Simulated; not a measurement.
Species: Mo V. Configuration: [Kr] 4d2 (the NIST ground configuration).

Calculated with a radial shooting solver on a logarithmic mesh with Libxc functionals: scalar-relativistic Kohn-Sham, LDA (Slater exchange, Perdew-Wang correlation), spin-polarised, spherical densities, finite nucleus; open shells are filled with parallel spins first (spin-orbit coupling, left out, can overturn this in heavy ions); Fermi nuclear charge, rms radius 4.4091 fm.

Energy parts (hartree):
part                       energy
total                 -4041.10219
kinetic                4165.59053
electron-nucleus      -9675.85923
Hartree                1586.91678
exchange-correlation   -117.75027

Orbitals (lengths in bohr, moments of r in powers of bohr; <r^-3> diverges for s and p1/2; r(90%) holds 90 % of the orbital's charge):
orbital  occ.  eigenvalue (hartree)      <r^4>  <r^-3>  r(90%)
1s up       1             -729.2297  7.235e-06       -  0.0631
1s down     1             -729.2297  7.235e-06       -  0.0631
2s up       1             -104.5812   0.001341       -   0.238
2s down     1             -104.5704   0.001340       -   0.238
2p up       3             -93.75582  0.0009591    2548   0.218
2p down     3             -93.74740  0.0009590    2548   0.218
3s up       1             -19.26760    0.06931       -   0.635
3s down     1             -19.25981    0.06922       -   0.635
3p up       3             -15.72093    0.07639   424.7   0.652
3p down     3             -15.71242    0.07624   424.7   0.651
3d up       5              -9.93358    0.08341   56.48   0.664
3d down     5              -9.92210    0.08307   56.49   0.664
4s up       1              -4.11651      2.663       -    1.58
4s down     1              -4.06189      2.641       -    1.57
4p up       3              -3.14119      4.046   65.57    1.76
4p down     3              -3.08304      4.025   66.16    1.75
4d up       2              -1.73541      11.75   5.671    2.30
4d down     0              -1.67447      12.08   5.683    2.32

The highest occupied level is 4d up at -47.223 eV. The spin density at the nucleus is -1.602 e/bohr^3 (1s -0.043, 2s -0.422, 3s 0.048, 4s -1.186). Summed over all electrons, <r^2> = 21.70 bohr^2, which gives a Langevin (diamagnetic) susceptibility term of -17.2 x 10^-6 cm^3/mol. For comparison, the ionisation energy in NIST's Atomic Spectra Database is 54.42 eV (semi-empirical). In exact Kohn-Sham theory the highest level is minus the ionisation energy, but local and semilocal functionals leave it too shallow, through self-interaction and a potential that decays too fast; potentials with the right tail come closer. The electron density at the nucleus is 9.227e+04 e/bohr^3 (large components only). The density falls to 0.001 e/bohr^3 at r = 3.03 bohr. Spin moment in Bohr magnetons: 2.

Cost: the run behind this needed 0.22 s (wall time) on one thread (processor not recorded).
